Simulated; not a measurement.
Reactions of C₂H₁₀N₂Si, SMILES `CN[SiH2]NC`.

Gas-phase electronic energies from the program, PBE0-D4/def2-TZVP geometries. CBS: MP2 limit from def2 TZ/QZ plus the TZ coupled-cluster correction, frozen cores. This one scheme is used for every species, atoms too. DFT in def2-TZVPP. No spin–orbit coupling; open shells (•) take unrestricted orbitals. Spin–orbit coupling would lower the free atoms: a little for C, Si. def2 core potentials past Kr. Bonds to Ga, Ge, In are less sure, by a few kJ/mol each and by 10 to 20 or more in all where they break to atoms, as the def2 sets lack core-valence functions. Scalar relativity is left out up to krypton. One conformer a species, not always the lowest.

```json
{"reaction": "`CN[SiH2]NC` + `N[SiH2]CO` → `CN[SiH2][SiH2]N` + `CNCO`", "r2SCAN-D4 (kcal/mol)": "22.6", "HF/CBS(def2) (kcal/mol)": "23.6"}
{"reaction": "`CN[SiH2]NC` + HCl → `CN[SiH2]Cl` + CH₃NH₂", "r2SCAN-D4 (kcal/mol)": "-12.8", "HF/CBS(def2) (kcal/mol)": "-13.8"}
{"reaction": "`CN[SiH2]NC` + H₂O → `CN[SiH2]O` + CH₃NH₂", "r2SCAN-D4 (kcal/mol)": "-10.6", "HF/CBS(def2) (kcal/mol)": "-13.2"}
{"reaction": "`CN[SiH2]NC` → `CC(N)[SiH2]N`", "r2SCAN-D4 (kcal/mol)": "6.7", "HF/CBS(def2) (kcal/mol)": "11.3"}
{"reaction": "`CN[SiH2]NC` → 2 C• + 10 H• + 2 N• + Si•", "r2SCAN-D4 (kcal/mol)": "1282.3", "HF/CBS(def2) (kcal/mol)": "931.6"}
{"reaction": "`CN[SiH2]NC` + `[GaH2][GeH3]` → `CN[SiH2][GaH2]` + `C[NH][GeH3]`", "r2SCAN-D4 (kcal/mol)": "23.0", "HF/CBS(def2) (kcal/mol)": "23.5"}
{"reaction": "`CN[SiH2]NC` + `BNCCN` → `BN[SiH2]NC` + `CNCCN`", "r2SCAN-D4 (kcal/mol)": "1.8", "HF/CBS(def2) (kcal/mol)": "0.6"}
{"reaction": "`CN[SiH2]NC` + `[CH3][InH][Cl]` → `CN[SiH2]Cl` + `C[NH][InH][CH3]`", "r2SCAN-D4 (kcal/mol)": "16.7", "HF/CBS(def2) (kcal/mol)": "21.6"}
{"reaction": "`CN[SiH2]NC` → `[CH2]` (triplet) + `CN[SiH2]N`", "r2SCAN-D4 (kcal/mol)": "89.3", "HF/CBS(def2) (kcal/mol)": "60.2"}
{"reaction": "`CN[SiH2]NC` → `CNC(N)[SiH3]`", "r2SCAN-D4 (kcal/mol)": "41.0", "HF/CBS(def2) (kcal/mol)": "47.0"}
```

Question: Give the CCSD(T)/CBS values in the same order. (Estimate.)

Answer: the program gave: 23.5, -12.1, -9.7, 6.3, 1287.6, 22.3, 1.4, 15.3, 94.5, 41.9 kcal/mol.

Largest T1 diagnostic: 0.015, for `C[NH][InH][CH3]`.

Wall times of runs on species here (2 to 15 atoms): PBE0-D4/def2-TZVPP single point (21 runs), 0.2 to 12 s each on 2 to 4 threads, plus one NVIDIA H100 GPU for one of the runs; r2SCAN-D4/def2-TZVPP single point (21 runs), 0.45 to 14 s each on 2 to 4 threads, plus one NVIDIA H100 GPU for one of the runs; PBE0-D4/def2-TZVP vibrational analysis (15 runs), 0.8 s to 3.2 min each on 2 to 4 threads, plus one NVIDIA H100 GPU for one of the runs; CCSD(T)/def2-TZVPP single point (21 runs), 0.25 s to 19 min each on 2 to 4 threads, plus one NVIDIA H100 GPU for 2 of the runs. They ran on various AMD EPYC, Arm Neoverse and Intel Xeon processors (where recorded). Some hosts and some GPUs were shared, and the program was a development build.
